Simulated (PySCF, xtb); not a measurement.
CF3O2S, SMILES O=[S](=O)C(F)(F)F (connectivity only; charge and spin as stated), charge -1, multiplicity 1.

Geometry: PBE0-D3(BJ)/def2-SVPD. The spin state was assumed, not searched. The isomer is the one that the SMILES or the coordinates give; other isomers of the formula were not compared.

These are IEF-PCM-ωB97X/def2-SVPD (PySCF 2.14.0) values and carry that method's errors.

The values are the electrostatic part of the solvation free energy, E(continuum) − E(gas) at the gas-phase geometry, in a cavity of scaled van der Waals radii (PySCF's table); cavitation and dispersion terms are not included. In vacuum the orbital gap is 10.10 eV.

Computed values in water (ε = 78.36), ethanol (ε = 24.85), n-hexane (ε = 1.88):
```json
[
 {"solvent": "water", "ε": "78.36", "ΔG(elec) (kcal/mol)": "-57.4", "gap (eV)": "10.96"},
 {"solvent": "ethanol", "ε": "24.85", "ΔG(elec) (kcal/mol)": "-55.6", "gap (eV)": "10.95"},
 {"solvent": "n-hexane", "ε": "1.88", "ΔG(elec) (kcal/mol)": "-26.4", "gap (eV)": "10.58"}
]
```

For comparison, GFN2-xTB/ALPB(water) (xtb, at the GFN2-xTB geometry, all terms of that model) gives -59.9 kcal/mol.
